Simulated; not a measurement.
Species: No6+. Configuration: [Rn] 5f10. Calculated with a radial shooting solver on a logarithmic mesh with Libxc functionals: scalar-relativistic Kohn-Sham, r2SCAN, spin-polarised, spherical densities, finite nucleus; open shells are filled with parallel spins first (spin-orbit coupling, left out, can overturn this in heavy ions); meta-GGA in the generalised Kohn-Sham scheme; Fermi nuclear charge, rms radius 5.9 fm (estimated from 0.836 A^(1/3) + 0.57 fm).

Normalised radial functions P(r) = r R(r), r in bohr:

| r | 5f down |
|---|---|
| 0.0004929 | 0.0000 |
| 0.0006575 | 0.0000 |
| 0.0008769 | 0.0000 |
| 0.00117 | 0.0000 |
| 0.00156 | 0.0000 |
| 0.002081 | 0.0000 |
| 0.002775 | 0.0000 |
| 0.003701 | 0.0000 |
| 0.004976 | 0.0000 |
| 0.006637 | 0.0001 |
| 0.008852 | 0.0002 |
| 0.01181 | 0.0005 |
| 0.01575 | 0.0015 |
| 0.021 | 0.0039 |
| 0.02801 | 0.0102 |
| 0.03736 | 0.0252 |
| 0.04983 | 0.0585 |
| 0.06646 | 0.1253 |
| 0.08864 | 0.2418 |
| 0.1182 | 0.4065 |
| 0.1577 | 0.5690 |
| 0.2103 | 0.6121 |
| 0.2805 | 0.3969 |
| 0.3741 | -0.1054 |
| 0.503 | -0.7244 |
| 0.6709 | -1.1005 |
| 0.8948 | -1.0854 |
| 1.193 | -0.7937 |
| 1.592 | -0.4415 |
| 2.123 | -0.1780 |
| 2.832 | -0.0467 |
| 3.777 | -0.0068 |

5f down: eigenvalue -90.364 eV, 1 radial node at r = 0.355 bohr, <r> = 0.926 bohr, 90 % of the charge inside 1.42 bohr.

Run time: the calculation behind this took 0.31 s (wall time) on one thread (processor not recorded).
